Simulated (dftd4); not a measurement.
C5H16N3Si, doublet, geometry from GFN2-xTB; D4 for b3lyp run with dftd4.

The dftd4 input:
```
$ dftd4 mol.xyz --func b3lyp --charge 0 --json dftd4.json --noedisp

# file mol.xyz
25

C     -0.58603532     2.84199175    -0.30860513
N     -0.77325389     1.45884864    -0.49758314
Si    -0.31609404     0.18977654     0.48854006
N     -0.99614097    -1.21302385    -0.25631308
C     -2.27601054    -1.13612976    -0.89264503
C     -0.69106025    -2.51509937     0.25636449
N      1.42787167    -0.04160229     0.38868197
C      2.03486924    -0.60846799    -0.77782973
C      2.26430076     0.89217977     1.06958990
H     -1.03280564     3.22133306     0.61865679
H     -1.00804880     3.37977101    -1.16277992
H      0.48553630     3.08491704    -0.26505166
H     -0.50377803     0.17048094     1.95346205
H     -3.09516787    -1.31053872    -0.18244848
H     -2.34861457    -1.88699442    -1.68515268
H     -2.38761198    -0.14248525    -1.31535587
H     -1.43316647    -2.84431024     0.99642341
H      0.28743743    -2.50214945     0.72777611
H     -0.68498878    -3.24950187    -0.55665588
H      2.86037887    -1.26862737    -0.48826881
H      1.29058861    -1.18251521    -1.32089627
H      2.44030214     0.16610693    -1.43958838
H      1.77538119     1.22025957     1.98306097
H      2.46947953     1.77831940     0.45142311
H      3.22467401     0.43265941     1.32108733
```

Problem. Predict the main parts of the log of this dftd4 run.

Solution. 
```
                    ____  _____ _____     ____  _  _
      -------------|  _ \|  ___|_   _|---|  _ \| || |------------
     |             | | | | |_    | | ___ | | | | || |_           |
     |             | |_| |  _|   | ||___|| |_| |__   _|          |
     |             |____/|_|     |_|     |____/   |_|            |
     |             ===================================           |
     |            E. Caldeweyher, S. Ehlert & S. Grimme          |
     |          Mulliken Center for Theoretical Chemistry        |
     |                    University of Bonn                     |
      -----------------------------------------------------------

Rational (Becke-Johnson) damping: b3lyp-D4-ATM
---------------------
  s6         1.0000
  s8         2.0293
  s9         1.0000
  a1         0.4087
  a2         4.5381
 alp        16.0000
--------------------

Dispersion energy:      -3.9509778114755E-02 Eh

[Info] JSON dump of results written to 'dftd4.json'
```
